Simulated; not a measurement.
CH5BO2S (`COB(O)S`) at its PBE0-D4/def2-TZVP geometry, where that method's forces vanish. The species carries charge 0 and has multiplicity 1.

```xyz
10

C    -0.2425   -1.1199   -1.1198
O    -0.7084   -0.4918    0.0562
B    -0.0293    0.5222    0.6518
O    -0.5300    1.0869    1.7836
S     1.5436    1.1409   -0.0400
H     0.7343   -1.5847   -0.9568
H    -0.9619   -1.8922   -1.3902
H    -0.1627   -0.4039   -1.9429
H    -1.3589    0.6742    2.0445
H     1.7159    2.0684    0.9135
```

Problem. What forces (eV/Å) does ωB97M-V/def2-TZVPP give on these atoms? (Best estimate.)

Solution. The calculation gave: 
```
C1   0.102 -0.154 -0.277
O2  -0.155  0.001  0.142
B3   0.070  0.015 -0.046
O4  -0.105  0.045  0.149
S5   0.082  0.086  0.029
H6  -0.082  0.042 -0.012
H7   0.070  0.068  0.018
H8  -0.006 -0.058  0.072
H9   0.041  0.024 -0.009
H10 -0.017 -0.069 -0.067
```

Wall times of runs on this molecule (10 atoms): PBE0-D4/def2-TZVPP single point, 6.5 s on 2 threads; PBE0-D4/def2-TZVP relaxation, 31 s on one NVIDIA H100 GPU, with 2 threads. The processor was AMD EPYC 7R13. The hosts and some GPUs were shared with other jobs. The program was a development build.
